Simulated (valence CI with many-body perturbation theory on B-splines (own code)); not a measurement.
**Hyperfine factors and g values of Rf31+**

Method: relativistic CI+MBPT: five valence electrons over a frozen Dirac-Fock core [Xe] 4f14, radial functions for each j: 7 s, 7 p, 8 d, 6 f, 4 g, 1 h, with the one-electron correlation potential Σ1, the two-electron term Σ2, the three-electron term Σ3, Breit, model QED; selected CI, second order for the rest, scaled by the run's own slope (own B-spline code, finite nucleus).

The last digits are not significant, and no measured levels were compared; by estimate large intervals hold to a few tenths of a per cent, small ones and those within an open d or f shell to about a per cent. Excitations out of the core, of the other parity, are not computed and may begin above about 109 eV (a cautious bound); beyond it only levels of the ground parity were kept, without lifetimes.

A/g_I is the dipole constant over the nuclear g factor μ/I (μ in nuclear magnetons, uniformly magnetised nucleus), B/Q the quadrupole constant per barn. Both hold the static response of the core; the bare values leave it out. Large factors of s and p1/2 electrons are usually good to 5 to 10 %; those of open d and f shells near neutrality can be off by tens of per cent, and small factors of p3/2, d and f electrons come from cancelling terms and can be off by a factor of two or in sign, in half-filled shells by more. B is blank for J = 1/2, where it vanishes, and for nearly pure S terms. Energies count from the lowest level.

Levels are named by their leading jj configuration (3d3/2^4 stands for four electrons in 3d with j = 3/2), which in mixed levels can hold well under half, so a name can repeat and another be missing. Letters in brackets count levels of one name in rising energy.

| Level | E (cm⁻¹) | g | A/g_I (MHz) | A/g_I bare | B/Q (MHz/b) | B/Q bare |
| --- | --- | --- | --- | --- | --- | --- |
| (5d3/2^4 5d5/2) J=5/2 | 0 | 1.265 | 5630 | 8400 | 18700 | 16600 |
| (5d3/2^3 5d5/2^2) J=5/2 [a] | 164580 | 1.339 | 1490 | 4470 | 5960 | 5110 |
| (5d3/2^3 5d5/2^2) J=7/2 [a] | 190900 | 1.175 | 7840 | 9610 | 23600 | 21600 |
| (5d3/2^3 5d5/2^2) J=3/2 [a] | 194310 | 1.144 | 11000 | 13000 | 17600 | 16000 |
| (5d3/2^3 5d5/2^2) J=11/2 | 197590 | 1.102 | 11600 | 13100 | -3840 | -4170 |
| (5d3/2^3 5d5/2^2) J=9/2 | 207150 | 1.137 | 9900 | 11500 | 21800 | 19800 |
| (5d3/2^3 5d5/2^2) J=5/2 [b] | 214540 | 1.128 | 10500 | 12100 | -1600 | -1320 |
| (5d3/2^3 5d5/2^2) J=1/2 | 222510 | 1.749 | -13500 | -7410 |  |  |
| (5d3/2^3 5d5/2^2) J=7/2 [b] | 224050 | 1.066 | 13300 | 14600 | -26100 | -23900 |
| (5d3/2^3 5d5/2^2) J=3/2 [b] | 262730 | 0.803 | 23800 | 23300 | -24100 | -22100 |
| (5d3/2^2 5d5/2^3) J=5/2 [a] | 353280 | 1.334 | 221 | 2810 | 960 | 882 |
| (5d3/2^2 5d5/2^3) J=7/2 [a] | 373380 | 1.216 | 6230 | 8290 | -546 | -502 |
| (5d3/2^2 5d5/2^3) J=11/2 | 377820 | 1.098 | 11400 | 12700 | 205 | 205 |
| (5d3/2^2 5d5/2^3) J=9/2 [a] | 380590 | 1.148 | 9210 | 10900 | -1800 | -1650 |
| (5d3/2^2 5d5/2^3) J=1/2 [a] | 387620 | 0.444 | 41100 | 38700 |  |  |
| (5d3/2^2 5d5/2^3) J=13/2 | 392100 | 1.074 | 12500 | 13800 | -31.2 | -6.12 |
| (5d3/2^2 5d5/2^3) J=3/2 [a] | 393450 | 1.168 | 8700 | 10600 | 26.2 | -45.7 |
| (5d3/2^2 5d5/2^3) J=5/2 [b] | 394990 | 1.020 | 14800 | 15700 | -1980 | -1730 |
| (5d3/2^2 5d5/2^3) J=9/2 [b] | 409850 | 1.110 | 10900 | 12400 | 551 | 517 |
| (5d3/2^2 5d5/2^3) J=7/2 [b] | 413560 | 0.990 | 16300 | 17000 | -672 | -572 |
| (5d3/2^2 5d5/2^3) J=5/2 [c] | 416050 | 1.056 | 13200 | 14300 | 1540 | 1320 |
| (5d3/2^2 5d5/2^3) J=3/2 [b] | 416910 | 0.868 | 21400 | 21300 | 1640 | 1570 |
| (5d3/2^2 5d5/2^3) J=1/2 [b] | 430070 | 1.753 | -16400 | -10800 |  |  |
| (5d3/2^2 5d5/2^3) J=7/2 [c] | 432880 | 1.036 | 14400 | 15400 | 401 | 337 |
| (5d3/2^2 5d5/2^3) J=9/2 [c] | 451300 | 1.106 | 11100 | 12500 | 4890 | 4590 |
| (5d3/2^2 5d5/2^3) J=3/2 [c] | 480150 | 1.187 | 7690 | 9620 | -4030 | -3720 |
| (5d3/2^2 5d5/2^3) J=5/2 [d] | 490830 | 1.185 | 7710 | 9620 | 3690 | 3480 |
| (5d3/2 5d5/2^4) J=5/2 [a] | 567330 | 1.254 | 3310 | 5300 | -7220 | -6320 |
| (5d3/2 5d5/2^4) J=7/2 [a] | 588360 | 1.189 | 7490 | 9400 | -25600 | -23300 |
| (5d3/2 5d5/2^4) J=3/2 [a] | 593370 | 1.017 | 13500 | 14000 | -18200 | -16600 |
| (5d3/2 5d5/2^4) J=11/2 | 595340 | 1.078 | 12100 | 13300 | 3590 | 3960 |
| (5d3/2 5d5/2^4) J=9/2 | 607560 | 1.121 | 10300 | 11700 | -25300 | -23000 |
| (5d3/2 5d5/2^4) J=5/2 [b] | 616950 | 1.114 | 10600 | 12000 | 3760 | 3380 |
| (5d3/2 5d5/2^4) J=7/2 [b] | 623610 | 1.023 | 14300 | 15100 | 28900 | 26400 |
| (5d3/2 5d5/2^4) J=1/2 | 635850 | 1.378 | -6740 | -5150 |  |  |
| (5d3/2 5d5/2^4) J=3/2 [b] | 673280 | 0.858 | 22900 | 23000 | 27200 | 25000 |
| (5d5/2^5) J=5/2 | 799680 | 1.163 | 7640 | 9150 | -24000 | -21600 |
| (5d3/2^4 6s) J=1/2 | 1632200 | 2.145 | 1150000 | 1100000 |  |  |

Cost: the calculation behind this took 13 min of wall time on one thread of Intel Xeon at 2.3 GHz. The host was shared, so the time is rough.
